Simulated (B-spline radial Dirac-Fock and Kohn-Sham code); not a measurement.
## Energy-loss ionisation edge N4 (4d3/2) of Fm

System: the Fm atom, configuration [Rn] 5f12 7s2. Calculated with a radial B-spline solver, using the first Born approximation with generalised oscillator strengths from a Dirac-Hartree-Slater potential (longitudinal and transverse terms; continuum final states only, so no white lines or fine structure). The edge is taken at 1061.4 eV (orbital energy of the model).

Generalised oscillator strength df/dE of the whole subshell in 10⁻³ per eV, against momentum transfer:

```
q (1/a₀)  6 eV above  15 eV above  50 eV above  80 eV above
  0.0400       0.654         1.20         1.74         1.77
  0.0695       0.654         1.20         1.74         1.77
   0.121       0.654         1.20         1.74         1.77
   0.210       0.655         1.20         1.74         1.77
   0.365       0.657         1.20         1.73         1.76
   0.634       0.663         1.19         1.71         1.75
    1.10       0.682         1.16         1.64         1.72
    1.91       0.734         1.08         1.47         1.62
    3.33       0.836        0.942         1.12         1.38
    5.78       0.769        0.738        0.759        0.964
    10.0       0.208        0.249        0.303        0.355
    17.5      0.0403       0.0439       0.0490       0.0537
    30.3     0.00111      0.00173      0.00237      0.00251
```

As q goes to zero the values tend to the optical oscillator strength. At 80 eV above the edge the largest value on this grid is at q = 0.0400 per a₀; a free electron at rest would take up the loss of 1141 eV at q = 9.16 per a₀, where the Bethe ridge forms once the loss is well above the edge energy.
